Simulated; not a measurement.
Input:

Input:
```yaml
crystal:
  periodic: [false, false, false]
  atoms:
    - {symbol: Sn, position_ang: [-0.02585248, -0.00301957, 1.14012417]}
    - {symbol: Br, position_ang: [1.05588757, 1.81387534, -0.51082280]}
    - {symbol: Br, position_ang: [-1.10247627, -1.78471769, -0.55158732]}
basis:
  gaussian:
    orbitals: def2-TZVP
hamiltonian:
  xc: b3lyp
  dispersion: d3bj
total_charge: -1
magnetization: {spin_polarized: true, initial_magnetization: 1}
relax: {f_tol: 0.002, max_steps: 150}
```

Problem. What final total energy does it print?

Solution. -5362.93854 Eh (B3LYP-D3(BJ)/def2-TZVP). The basis has 146 functions.
